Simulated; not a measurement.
Start from `BC(F)[SiH3]` and change one element to get `BC([SiH3])Cl`.

PBE0-D4/def2-TZVP geometries, multiplicity 1.

```json
{"property": "LUMO energy (PBE/def2-TZVPP) / eV", "`BC(F)[SiH3]`": "-2.51"}
{"property": "LUMO energy (ωB97M-V/def2-TZVPP) / eV", "`BC(F)[SiH3]`": "0.36"}
{"property": "HOMO energy (PBE0/def2-TZVPP) / eV", "`BC(F)[SiH3]`": "-8.42"}
{"property": "LUMO energy (B3LYP/def2-TZVPP) / eV", "`BC(F)[SiH3]`": "-1.76"}
{"property": "HOMO–LUMO gap (PBE0/def2-TZVPP) / eV", "`BC(F)[SiH3]`": "6.87"}
{"property": "zero-point energy (PBE0-D4/def2-TZVP) / kJ/mol", "`BC(F)[SiH3]`": "169.5"}
```

Give the same properties after the change, and the shifts. (Estimate.)

The calculation gave: 
| property | `BC([SiH3])Cl` | shift |
| --- | --- | --- |
| LUMO energy (PBE/def2-TZVPP) / eV | -2.76 | -0.25 |
| LUMO energy (ωB97M-V/def2-TZVPP) / eV | 0.12 | -0.24 |
| HOMO energy (PBE0/def2-TZVPP) / eV | -8.04 | 0.38 |
| LUMO energy (B3LYP/def2-TZVPP) / eV | -2.01 | -0.25 |
| HOMO–LUMO gap (PBE0/def2-TZVPP) / eV | 6.24 | -0.63 |
| zero-point energy (PBE0-D4/def2-TZVP) / kJ/mol | 166.7 | -2.8 |

With PBE0 the HOMO rises by 0.38 eV and the LUMO falls by 0.25 eV, so the gap narrows by about 0.63 eV. PBE moves the HOMO by 0.26 eV and ωB97M-V by 0.40 eV.

B3LYP here is the variant with VWN-RPA as its local correlation; programs differ in this.

Positive LUMOs are unbound, so they and the gaps depend on the basis.

Wall times of runs on species here (10 atoms): PBE0-D4/def2-TZVPP single point (2 runs), 3.3 to 7.5 s each; B97M-V/def2-TZVPP single point (2 runs), 13 to 19 s each; PBE0-D4/def2-TZVP relaxation (2 runs), 55 to 69 s each; PBE0-D4/def2-TZVP vibrational analysis (2 runs), 2.2 to 4.4 min each. They ran on 2 threads of Arm Neoverse V1 or Intel Xeon Platinum 8259CL. The hosts were shared, so the times are rough. The program was a development build.
